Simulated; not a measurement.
The numbers below are computed, except where a source is named.
Q: All-electron atom: Th III in [Rn] 5f1 6d0.5 7p0.5 (fractional occupations, a model configuration). Level of theory: scalar-relativistic Kohn-Sham, PBE, spin-unpolarised, spherical densities, finite nucleus; Fermi nuclear charge, rms radius 5.7848 fm (a radial shooting solver on a logarithmic mesh with Libxc functionals). Some entries of the table are withheld. Estimate them.

orbital  occ.  eigenvalue (hartree)  <r^2> (bohr^2)  r(max) (bohr)
1s          2             -4039.496             (1)       0.008453
2s          2             -749.4568        0.004174            (2)
2p          6             -627.7098        0.003689        0.04243
3s          2             -188.1146         0.02673         0.1412
3p          6             -154.0992         0.02843         0.1434
3d         10                   (3)         0.02364         0.1171
4s          2             -47.56179          0.1242         0.3150
4p          6             -36.43337          0.1442         0.3356
4d         10             -24.85675          0.1581         0.3390
4f         14             -12.46148             (4)         0.2963
5s          2             -10.75224          0.5442         0.6600
5p          6              -7.36432          0.6926         0.7329
5d         10              -3.71061             (5)         0.8351
6s          2                   (6)           2.675          1.421
6p          6              -1.29502           3.995          1.693
5f          1              -0.55130           3.281          1.170
6d        0.5              -0.53976           9.089          2.372
7p        0.5              -0.38539           23.46          4.222

A: 
(1) 1s <r^2> (bohr^2): 0.0002786
(2) 2s r(max) (bohr): 0.04996
(3) 3d eigenvalue (hartree): -123.4753
(4) 4f <r^2> (bohr^2): 0.1610
(5) 5d <r^2> (bohr^2): 0.9874
(6) 6s eigenvalue (hartree): -2.10384

Time and hardware: the run behind this took 0.14 s of wall time on one thread (processor not recorded).
